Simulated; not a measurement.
Results of a calculation; reference values are marked as such.
All-electron atom: Ce III in [Xe] 4f2 (the NIST ground configuration).

Level of theory: Dirac Kohn-Sham, LDA (Slater exchange, Perdew-Wang correlation), spin-unpolarised, spherical densities, finite nucleus; open shells fill j = l - 1/2 first; Fermi nuclear charge, rms radius 4.8771 fm (a radial shooting solver on a logarithmic mesh with Libxc functionals).

Energy parts (Ry):
| part | energy |
|---|---|
| total | -17715.2141 |
| kinetic | 18999.0399 |
| electron-nucleus | -43134.3065 |
| Hartree | 6826.9347 |
| exchange-correlation | -406.8823 |

Orbitals (lengths in bohr, moments of r in powers of bohr; <r^-3> diverges for s and p1/2):
orbital  occ.  eigenvalue (Ry)      <r^2>   <1/r>      <r^4>  <r^-3>  small-component weight
1s1/2       2        -2954.393  0.0008221   63.28  1.781e-06       -                4.60e-02
2s1/2       2        -473.2971    0.01302   14.92  0.0002929       -                9.99e-03
2p1/2       2        -447.1254   0.009540   14.91  0.0001841       -                1.00e-02
2p3/2       4        -414.3398    0.01080   13.51  0.0002294    7082                9.44e-03
3s1/2       2        -102.1468    0.08886   5.381    0.01197       -                3.06e-03
3p1/2       2        -91.03262    0.08366   5.299    0.01113       -                3.00e-03
3p3/2       4        -84.59139    0.09122   4.948    0.01315    1428                2.84e-03
3d3/2       4        -65.07659    0.07463   4.816    0.01006   234.5                2.72e-03
3d5/2       6        -63.69120    0.07677   4.727    0.01059   213.2                2.67e-03
4s1/2       2        -20.96989     0.4611   2.231     0.3103       -                9.44e-04
4p1/2       2        -16.84783     0.4931   2.126     0.3652       -                8.78e-04
4p3/2       4        -15.46422     0.5357   2.009     0.4310   307.4                8.21e-04
4d3/2       4         -8.69209     0.6437   1.786     0.6797   41.55                6.74e-04
4d5/2       6         -8.45168     0.6612   1.757     0.7174   37.39                6.59e-04
5s1/2       2         -3.68610      2.671  0.8626      10.53       -                2.03e-04
5p1/2       2         -2.58557      3.411  0.7578      17.77       -                1.60e-04
5p3/2       4         -2.39208      3.748  0.7172      21.44   42.61                1.46e-04
4f5/2       2         -0.97907      1.989   1.138      11.94   3.814                3.08e-04
4f7/2       0         -0.95769      2.049   1.125      12.74   3.693                3.02e-04

The highest occupied level is 4f5/2 at -13.321 eV. For comparison, the ionisation energy in NIST's Atomic Spectra Database is 20.197 eV (semi-empirical). In exact Kohn-Sham theory the highest level is minus the ionisation energy, but local and semilocal functionals leave it too shallow, through self-interaction and a potential that decays too fast; potentials with the right tail come closer. The density falls to 0.001 e/bohr^3 at r = 3.68 bohr. The electron density at the nucleus is 3.813e+05 e/bohr^3. Summed over all electrons, <r^2> = 43.28 bohr^2, which gives a Langevin (diamagnetic) susceptibility term of -34.3 x 10^-6 cm^3/mol.

Beside tabulated values, note that spin-unpolarised runs miss the spin-polarisation part of the exchange energy of open shells.

Run time: the run behind this took 0.28 s of wall time on one thread (processor not recorded).
